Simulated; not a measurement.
The numbers below are computed, except where a source is named.
Neutral lawrencium, 103 electrons, occupied as [Rn] 5f14 7s2 7p1.

Code: a radial shooting solver on a logarithmic mesh with Libxc functionals. Model: scalar-relativistic Kohn-Sham, LDA (Slater exchange, VWN5 correlation), spin-polarised, spherical densities, finite nucleus; open shells are filled with parallel spins first (spin-orbit coupling, left out, can overturn this in heavy ions); Fermi nuclear charge, rms radius 5.95 fm (estimated from 0.836 A^(1/3) + 0.57 fm).

Energy parts (eV):
part                       energy
total                 -1019725.54
kinetic                1267065.81
electron-nucleus      -2644433.77
Hartree                 372999.55
exchange-correlation    -15357.13

Orbitals (lengths in bohr, moments of r in powers of bohr):
orbital  occ.  eigenvalue (eV)      <r>
1s up       1        -153640.3  0.01143
1s down     1        -153640.3  0.01143
2s up       1        -30065.77  0.04793
2s down     1        -30065.77  0.04793
2p up       3        -23827.78  0.04634
2p down     3        -23827.78  0.04634
3s up       1        -7856.059   0.1242
3s down     1        -7856.058   0.1242
3p up       3        -6167.215   0.1312
3p down     3        -6167.214   0.1312
3d up       5        -4950.306   0.1202
3d down     5        -4950.305   0.1202
4s up       1        -2128.211   0.2660
4s down     1        -2128.209   0.2660
4p up       3        -1579.262   0.2919
4p down     3        -1579.259   0.2919
4d up       5        -1115.787   0.3014
4d down     5        -1115.785   0.3014
4f up       7        -655.8608   0.2898
4f down     7        -655.8586   0.2898
5s up       1        -500.3200   0.5349
5s down     1        -500.3162   0.5349
5p up       3        -321.9070   0.6101
5p down     3        -321.9033   0.6101
5d up       5        -160.6341   0.7019
5d down     5        -160.6287   0.7019
6s up       1         -73.5503    1.172
6s down     1         -73.5320    1.172
6p up       3         -32.6394    1.504
6p down     3         -32.6124    1.503
5f up       7         -14.4983   0.9911
5f down     7         -14.4846   0.9905
7s up       1          -6.8889    3.314
7s down     1          -6.5777    3.281
7p up       1          -2.1498    5.121
7p down     0          -1.7487    5.254

The highest occupied level is 7p up at -2.150 eV. Spin moment in Bohr magnetons: 1. The spin density at the nucleus is -17.07 e/bohr^3 (1s -0.24, 2s 0.05, 3s 0.06, 4s -0.01, 5s 0.07, 6s -0.43, 7s -16.57). The density falls to 0.001 e/bohr^3 at r = 5.26 bohr. Summed over all electrons, <r^2> = 102.0 bohr^2, which gives a Langevin (diamagnetic) susceptibility term of -80.8 x 10^-6 cm^3/mol. For comparison, the ionisation energy in NIST's Atomic Spectra Database is 4.96 eV (measured). In exact Kohn-Sham theory the highest level is minus the ionisation energy, but local and semilocal functionals leave it too shallow, through self-interaction and a potential that decays too fast; potentials with the right tail come closer. The electron density at the nucleus is 1.773e+07 e/bohr^3 (large components only).

The calculation behind this took 0.49 s of wall time on one thread (processor not recorded).
